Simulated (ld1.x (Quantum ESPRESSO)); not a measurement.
# Logarithmic derivatives: N (Z = 7), PAW

N (Z = 7), PAW, made with ld1.x (Quantum ESPRESSO) 7.5 (PBE, scalar-relativistic). Core [He], reference 2s2 2p3. Waves: 2s (bound): rcut 0.92, rcutus 1.10 bohr; 2s channel at -0.2 Ry: rcut 0.92, rcutus 1.10 bohr; 2p (bound): rcut 1.22, rcutus 1.66 bohr; 2p channel at 0.7 Ry: rcut 1.22, rcutus 1.66 bohr. Local part: all-electron potential smoothed inside 0.92 bohr (lloc = -1). Core correction: Bessel-smoothed model core inside 0.45 bohr. Augmentation charge: GAUSS, radius 0.98 bohr.

The phase is arctan(r·u′/u) with u = r·R(r), unwrapped; energies in Ry, scanned from -3 to 5 Ry. A pole is an energy at which the radial function vanishes at the test radius. The pseudo phase is shifted by a multiple of π to meet the all-electron one at the reference energy, and phase errors are pseudo minus all-electron; the curves can meet again beyond the range given. Levels narrower than the energy grid can be missing from the lists of poles.

```csv
channel,radius (bohr),reference energy (Ry),"poles, all-electron","poles, pseudo",unbroken range about the reference energy with phases within 0.05 rad,phase error 1 Ry above the reference energy (rad)
s,1.80,-1.37,-0.15,-0.15,the whole range,+0.000
p,1.80,-0.52,0.61,0.61,the whole range,+0.000
```

Phases in the s channel:

```tsv
E (Ry)	all-electron	pseudo
-3.00	1.046	1.046
-2.76	0.971	0.971
-2.52	0.860	0.860
-2.28	0.681	0.681
-2.04	0.375	0.375
-1.80	-0.119	-0.119
-1.56	-0.659	-0.659
-1.32	-1.029	-1.029
-1.08	-1.244	-1.244
-0.84	-1.376	-1.376
-0.60	-1.464	-1.464
-0.36	-1.528	-1.528
-0.12	-1.576	-1.576
0.12	-1.615	-1.615
0.36	-1.649	-1.649
0.60	-1.678	-1.678
0.84	-1.705	-1.705
1.08	-1.730	-1.730
1.32	-1.755	-1.755
1.56	-1.779	-1.779
1.80	-1.804	-1.805
2.04	-1.831	-1.831
2.28	-1.859	-1.860
2.52	-1.891	-1.891
2.76	-1.926	-1.926
3.00	-1.966	-1.966
3.24	-2.013	-2.014
3.48	-2.070	-2.071
3.72	-2.140	-2.141
3.96	-2.227	-2.229
4.20	-2.340	-2.344
4.44	-2.488	-2.493
4.68	-2.680	-2.687
4.92	-2.922	-2.931
```

The calculation behind this took 0.84 s (wall time) on one thread (processor not recorded).
